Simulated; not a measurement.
Species: Mn2+. Configuration: [Ar] 3d5.

Method: Dirac Kohn-Sham, RPBE, spin-unpolarised, spherical densities, finite nucleus; open shells are shared between the two j in proportion to 2j + 1; Fermi nuclear charge, rms radius 3.7057 fm; computed with a radial shooting solver on a logarithmic mesh with Libxc functionals.

Energy parts (Ry):
| part | energy |
|---|---|
| total | -2315.25468 |
| kinetic | 2344.96245 |
| electron-nucleus | -5500.94547 |
| Hartree | 944.30650 |
| exchange-correlation | -103.57817 |

Orbitals (lengths in bohr, moments of r in powers of bohr; <r^-3> diverges for s and p1/2; r(90%) holds 90 % of the orbital's charge):
orbital,occ.,eigenvalue (Ry),r(90%),<r^-3>,<r>,<r^4>
1s1/2,2,-473.8531,0.109,-,0.06089,0.00006396
2s1/2,2,-55.96797,0.433,-,0.2791,0.01485
2p1/2,2,-48.10496,0.402,-,0.2450,0.01119
2p3/2,4,-47.33825,0.406,409.1,0.2480,0.01165
3s1/2,2,-7.62424,1.28,-,0.8519,1.136
3p1/2,2,-5.38309,1.38,-,0.8980,1.579
3p3/2,4,-5.29025,1.40,49.88,0.9068,1.643
3d3/2,2,-1.78538,1.97,4.249,1.147,7.194
3d5/2,3,-1.77632,1.98,4.181,1.151,7.311
4s1/2,0,-1.42738,3.84,-,2.620,91.78
4p1/2,0,-1.03310,4.54,-,3.092,180.1
4p3/2,0,-1.02569,4.57,4.015,3.112,184.5

The highest occupied level is 3d5/2 at -24.168 eV. Summed over all electrons, <r^2> = 16.65 bohr^2, which gives a Langevin (diamagnetic) susceptibility term of -13.2 x 10^-6 cm^3/mol. For comparison, the ionisation energy in NIST's Atomic Spectra Database is 33.67 eV (measured). In exact Kohn-Sham theory the highest level is minus the ionisation energy, but local and semilocal functionals leave it too shallow, through self-interaction and a potential that decays too fast; potentials with the right tail come closer. The electron density at the nucleus is 1.317e+04 e/bohr^3.

Beside tabulated values, note that spin-unpolarised runs miss the spin-polarisation part of the exchange energy of open shells.

Cost: the calculation behind this took 0.09 s of wall time on one thread (processor not recorded).
